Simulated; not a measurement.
Values are calculated unless marked as measured or tabulated.
All-electron atom: Rn76+ in [Ne]. Level of theory: Dirac Kohn-Sham, exchange-only PBE, spin-unpolarised, spherical densities, finite nucleus; Fermi nuclear charge, rms radius 5.6915 fm (a radial shooting solver on a logarithmic mesh with Libxc functionals).

Normalised radial functions P(r) = r R(r) (large component), r in bohr:

```
   r/bohr * 2s1/2, o 2p1/2 (the largest magnitude, 4.15, reaches the edge; | marks zero, & curves that meet)
 0.001351                             |o      *
 0.001637                             |o       *
 0.001967                             | o       *
 0.002384                             | o        *
 0.002865                             |  o        *
 0.003472                             |  o         *
 0.004173                             |   o         *
 0.005016                             |    o        *
 0.006078                             |     o        *
 0.007306                             |       o     *
 0.008852                             |        o   *
  0.01064                             |          o*
  0.01289                             |        *    o
   0.0155                             |    *          o
  0.01863                             *                  o
  0.02257                       *     |                     o
  0.02713                 *           |                        o
  0.03287          *                  |                         o
  0.03951      *                      |                          o
  0.04788   *                         |                         o
  0.05755  *                          |                       o
  0.06917     *                       |                   o
  0.08382          *                  |              o
   0.1007                *            |         o
   0.1221                     *       |     o
   0.1467                         *   |  o
   0.1778                            *|o
   0.2137                             &
```

2s1/2: eigenvalue -25015 eV, 1 radial node at r = 0.0187 bohr, <r> = 0.0616 bohr, 90 % of the charge inside 0.0968 bohr. 2p1/2: eigenvalue -24466 eV, 0 radial nodes, <r> = 0.0502 bohr, 90 % of the charge inside 0.0841 bohr.

Cost: the run behind this took 0.03 s of wall time on one thread (processor not recorded).
